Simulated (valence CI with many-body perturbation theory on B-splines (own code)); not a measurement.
## Hyperfine factors and g values of Rf91+

Calculated by configuration interaction combined with many-body perturbation theory (CI+MBPT): three valence electrons over a frozen Dirac-Fock core [Ne], a basis of 11 s, 11 p, 9 d, 7 f, 5 g, 2 h, 1 i functions for each j, with the one-electron correlation potential Σ1 (screened to all orders), the two-electron term Σ2, the three-electron term Σ3, Breit, model QED; selected single and double excitations, second order for the rest (own B-spline code, finite nucleus).

The last digits are not significant, and no measured levels were compared; by estimate large intervals hold to a few tenths of a per cent, small ones and those within an open d or f shell to about a per cent.

A/g_I is the dipole constant over the nuclear g factor μ/I (μ in nuclear magnetons, uniformly magnetised nucleus), B/Q the quadrupole constant per barn. Both hold the static response of the core; the bare values leave it out. Large factors of s and p1/2 electrons are usually good to 5 to 10 %; those of open d and f shells near neutrality can be off by tens of per cent, and small factors of p3/2, d and f electrons come from cancelling terms and can be off by a factor of two or in sign, in half-filled shells by more. B is blank for J = 1/2, where it vanishes, and for nearly pure S terms. Energies count from the lowest level.

Levels are named by their leading jj configuration (3d3/2^4 stands for four electrons in 3d with j = 3/2), which in mixed levels can hold well under half, so a name can repeat and another be missing. Letters in brackets count levels of one name in rising energy.

```
                        Level  E (× 10³ cm⁻¹)      g  A/g_I (MHz)  A/g_I bare  B/Q (MHz/b)  B/Q bare
           (3s^2 3p1/2) J=1/2            0.00  0.622     1.57e+07    1.54e+07                       
           (3s 3p1/2^2) J=1/2          2417.7  1.995     3.95e+07    3.89e+07                       
           (3s^2 3p3/2) J=3/2           16147  1.304       747000      740000      1650000   1630000
   (3s 3p1/2 3p3/2) J=3/2 [a]           18146  1.571      7070000     6950000      1360000   1350000
       (3s 3p1/2 3p3/2) J=5/2           18384  1.304     1.15e+07    1.13e+07      1520000   1510000
   (3s 3p1/2 3p3/2) J=3/2 [b]           18557  0.959      1990000     1970000       530000    528000
       (3s 3p1/2 3p3/2) J=1/2           18764  1.296    -1.72e+07   -1.69e+07                       
           (3s^2 3d3/2) J=3/2           19164  0.843       -34500      -13100       497000    498000
   (3s 3p1/2 3d3/2) J=3/2 [a]           20740  0.584     -2750000    -2680000       377000    381000
       (3s 3p1/2 3d3/2) J=5/2           20997  0.986     1.13e+07    1.11e+07       239000    246000
        (3p1/2^2 3p3/2) J=3/2           21026  1.162      3510000     3470000      1080000   1070000
       (3s 3p1/2 3d3/2) J=1/2           21370  0.413    -1.77e+07   -1.74e+07                       
   (3s 3p1/2 3d3/2) J=3/2 [b]           21559  1.249      7820000     7700000       577000    574000
           (3s^2 3d5/2) J=5/2           22114  1.174       199000      206000       314000    316000
        (3p1/2^2 3d3/2) J=3/2           23642  0.767       408000      414000       301000    307000
   (3s 3p1/2 3d5/2) J=5/2 [a]           24159  1.337      3450000     3400000       294000    296000
       (3s 3p1/2 3d5/2) J=7/2           24360  1.210      8000000     7880000       197000    201000
   (3s 3p1/2 3d5/2) J=5/2 [b]           24491  1.019        -4100       14400       272000    273000
       (3s 3p1/2 3d5/2) J=3/2           24523  1.113    -1.07e+07   -1.05e+07       166000    168000
        (3p1/2^2 3d5/2) J=5/2           27020  1.174       130000      149000       265000    268000
           (3s 3p3/2^2) J=5/2           34430  1.430      8530000     8390000       131000    129000
           (3s 3p3/2^2) J=1/2           34908  1.942     3.97e+07    3.90e+07                       
           (3s 3p3/2^2) J=3/2           34997  1.174     -7050000    -6910000      -108000   -107000
   (3s 3p3/2 3d3/2) J=5/2 [a]           36901  1.191      6360000     6260000       115000    114000
        (3p1/2 3p3/2^2) J=3/2           37043  1.402      2990000     2950000      -126000   -127000
   (3s 3p3/2 3d3/2) J=1/2 [a]           37163  2.124     2.47e+07    2.42e+07                       
   (3s 3p3/2 3d3/2) J=3/2 [a]           37194  1.228     -1190000    -1160000       108000    104000
       (3s 3p3/2 3d3/2) J=7/2           37250  1.181      6130000     6040000      1920000   1910000
        (3p1/2 3p3/2^2) J=1/2           37282  0.614      6150000     6070000                       
   (3s 3p3/2 3d3/2) J=5/2 [b]           37322  1.106       766000      769000       993000    984000
   (3s 3p3/2 3d3/2) J=3/2 [b]           37657  1.012      2200000     2180000      -785000   -776000
   (3s 3p3/2 3d3/2) J=5/2 [c]           37790  1.001      -122000     -104000       629000    630000
   (3s 3p3/2 3d3/2) J=1/2 [b]           37907  0.613     1.18e+07    1.16e+07                       
(3p1/2 3p3/2 3d3/2) J=5/2 [a]           39402  0.943      4030000     3970000      -110000   -107000
(3p1/2 3p3/2 3d3/2) J=3/2 [a]           39525  0.856      2220000     2190000      -902000   -893000
(3p1/2 3p3/2 3d3/2) J=1/2 [a]           39571  0.163      7930000     7800000                       
    (3p1/2 3p3/2 3d3/2) J=7/2           39633  0.985      2690000     2660000      1900000   1890000
           (3s 3d3/2^2) J=3/2           39847  0.804     -4760000    -4670000        82200     80200
(3p1/2 3p3/2 3d3/2) J=5/2 [b]           39896  1.074      1140000     1140000      1140000   1140000
(3p1/2 3p3/2 3d3/2) J=1/2 [b]           39950  1.717     1.32e+07    1.29e+07
```

Timing: the run behind this took 98 s (wall time) on one thread of Arm Neoverse V1. The host was shared with other jobs.
